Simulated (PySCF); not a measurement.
Species: SnHMe2(OSiMe3), C₅H₁₆OSiSn.
Cartesian coordinates in Å at the PBE0-D3(BJ)/def2-SVP level; atoms count from 1:
```xyz
24
C5H16OSiSn angstrom
Sn     1.053    1.574   -0.187
H      1.192    1.671    1.529
C      2.945    1.336   -1.158
H      3.458    0.453   -0.752
H      3.576    2.222   -1.001
H      2.786    1.192   -2.236
C     -0.149    3.152   -0.997
H     -1.146    3.131   -0.536
H     -0.252    3.013   -2.082
H      0.317    4.129   -0.802
O      0.068   -0.107   -0.597
Si    -0.749   -1.225    0.318
C      0.413   -2.017    1.569
C     -1.419   -2.528   -0.851
C     -2.166   -0.395    1.239
H     -0.106   -2.773    2.180
H      0.829   -1.263    2.258
H      1.257   -2.513    1.063
H     -0.598   -3.017   -1.398
H     -1.979   -3.307   -0.308
H     -2.095   -2.075   -1.593
H     -1.793    0.380    1.929
H     -2.862    0.087    0.534
H     -2.739   -1.122    1.837
```

The closed-shell ground state was solved at several levels (PySCF, density fitting, gas phase). Atoms past krypton carry effective core potentials; spin–orbit coupling is left out.

| level | basis functions | total energy (Eh) | HOMO (eV) | LUMO (eV) | gap (eV) | dipole (D) |
| --- | --- | --- | --- | --- | --- | --- |
| PBE0/pcSseg-1 (def2-TZVP on Sn) | 256 | -778.7893 | -7.42 | 0.31 | 7.73 | 1.81 |
| CAM-B3LYP/def2-SVPD | 307 | -778.8242 | -8.79 | 0.77 | 9.56 | 1.82 |

(1) What might KT2/pcSseg-1 (def2-TZVP on Sn) (256 basis functions) give for the same quantities?

(2) Over all these levels, which gives the widest orbital gap and which the narrowest?

(3) How far do the dipole and the HOMO energy spread over the levels?

Answers

(1) Total energy -787.5713 Eh, HOMO -6.15 eV, LUMO -0.76 eV, gap 5.39 eV, dipole 1.71 D.

(2) CAM-B3LYP/def2-SVPD (range-separated hybrid) has the widest, 9.56 eV, and KT2/pcSseg-1 (def2-TZVP on Sn) (GGA) the narrowest, 5.39 eV. Functional and basis both differ between the two, so the spread mixes both effects.

(3) The dipole runs from 1.71 to 1.82 D (mean 1.78 D) and the HOMO from -8.79 to -6.15 eV.

One conformer stands for the species.

Wall times with 24 atoms in the input: PBE0/pcSseg-1 Sn:def2-TZVP NMR shielding, 81 s; KT2/pcSseg-1 Sn:def2-TZVP NMR shielding, 91 s; TDDFT CAM-B3LYP/def2-SVPD, 3.1 min. They ran on one thread of Arm Neoverse V1. The times give a sense of scale, and aren't a controlled comparison. The hosts were shared with other jobs, which can slow a run.
